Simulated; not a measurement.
Consider the formal exchange of groups at the Si–H bond: `C[SiH](Cl)Cl` + `OC(=S)N[SiH3]` → `C[Si]([SiH3])(Cl)Cl` + `NC(O)=S`.

Isolated molecules relaxed with PBE0-D4/def2-TZVP; ΔE leaves out vibrations. CCSD(T)/CBS adds triple-zeta CCSD(T) − MP2 to the extrapolated MP2 energy (def2 sets, frozen cores). Functionals use def2-TZVPP. B3LYP here is the variant with VWN-RPA as its local correlation; programs differ in this. One conformer a species, not always the lowest.

(1) Is it downhill or uphill in electronic energy at CCSD(T)/CBS, and by how much? (An estimate is asked.)

(2) What do these levels give: r2SCAN-D4, B3LYP-D4, ωB97X-V, ωB97M-V, r2SCAN, PBE0, B3LYP, SCS-MP2/def2-TZVPP, CCSD/def2-TZVPP, CCSD(T)/def2-TZVPP, SCS-MP2/def2-QZVPP, HF/CBS(def2)? (Best estimate.)

Largest T1 diagnostic among the species: 0.016.

## Answers

(1) The calculation gave: Uphill: ΔE = +56.6 kJ/mol.

(2) The calculation gave: r2SCAN-D4 47.1, B3LYP-D4 49.3, ωB97X-V 51.1, ωB97M-V 57.0, r2SCAN 47.5, PBE0 40.7, B3LYP 50.3, SCS-MP2/def2-TZVPP 65.8, CCSD/def2-TZVPP 58.4, CCSD(T)/def2-TZVPP 57.8, SCS-MP2/def2-QZVPP 65.6, HF/CBS(def2) 66.4 kJ/mol.

From PBE to PBE0 (25 % exact exchange), in def2-TZVPP and without D4, ΔE moves by +5.5 kJ/mol.

Wall times of runs on species here (7 to 11 atoms): PBE0-D4/def2-TZVPP single point (4 runs), 2.6 to 4.7 s each; PBE0-D4/def2-TZVP vibrational analysis (3 runs), 78 s to 3.2 min each. They ran on 2 to 4 threads of Arm Neoverse V1 (where recorded). Some hosts were shared, so the times are rough. The program was a development build.
